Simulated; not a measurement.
Ru3(CO)9Te2 (Te₂Ru₃C₉O₉) was relaxed with PBE-D4 (def2-SVP) in these states: charge +1 doublet, neutral singlet. The geometries follow in no particular order.

In the def2 sets Ru, Te take a core potential; there is no spin–orbit coupling.

A:

```xyz
23

Ru   -1.293   -0.057   -0.898
C    -1.065   -0.035   -2.782
O    -0.931   -0.017   -3.928
C    -2.502    1.404   -0.809
O    -3.237    2.293   -0.761
C    -2.690   -1.353   -0.970
O    -3.559   -2.107   -1.052
Ru   -0.296    0.917    1.743
C     1.156    1.027    2.932
O     2.066    1.069    3.639
C    -0.756    2.763    1.941
O    -1.041    3.870    2.084
C    -1.552    0.387    3.087
O    -2.316    0.094    3.898
Ru    1.558   -0.945   -0.805
C     1.615   -2.798   -1.281
O     1.661   -3.907   -1.591
C     3.158   -0.993    0.179
O     4.121   -1.009    0.815
C     2.429   -0.428   -2.428
O     2.965   -0.141   -3.407
Te   -0.304   -1.686    1.011
Te    0.813    1.654   -0.617
```

B:

```xyz
23

Ru    0.0760   -1.2299    0.4632
C     1.1456   -1.5111    1.9984
O     1.8268   -1.7699    2.9032
C     0.7947   -2.5436   -0.6938
O     1.2758   -3.3948   -1.3215
C    -1.3473   -2.3105    1.0642
O    -2.1998   -3.0014    1.4421
Ru   -0.2774   -0.0042   -2.1469
C    -0.5207    1.5863   -3.1043
O    -0.6850    2.5721   -3.6940
C     0.9979   -0.7680   -3.3388
O     1.7663   -1.2128   -4.0830
C    -1.7338   -0.9961   -2.8733
O    -2.6165   -1.6043   -3.3121
Ru    0.1648    1.4356    1.6109
C    -1.0319    1.2791    3.0854
O    -1.7571    1.1759    3.9829
C    -0.0063    3.2760    1.3077
O    -0.1273    4.4148    1.1210
C     1.7098    1.5513    2.7193
O     2.6446    1.6495    3.3966
Te   -1.8378    0.6578   -0.0361
Te    1.7386    0.7480   -0.4912
```

Judge from the bond lengths which geometry belongs to which state (an estimate).

A is the charge +1 doublet (Ru1–Ru15 2.988 Å, Ru1–Ru8 2.986 Å, Ru1–Te22 2.698 Å); B is the neutral singlet (Ru1–Ru15 2.903 Å, Ru1–Ru8 2.905 Å, Ru1–Te22 2.734 Å).

Run times: of two timed runs behind this (PBE-D4/def2-SVP relaxation; inputs of 23 atoms), the shorter took 66 s of wall time and the longer 76 s, on one NVIDIA H100 GPU, with 2 threads of AMD EPYC 7R13. Launch command: `dft run in.yaml --threads 2 --pin off --events-out ev --progress --plain --max-ram 32768MiB --backend cuda --devices 0, --max-vram 18GiB`. The hosts and some GPUs were shared, and the program was a development build.
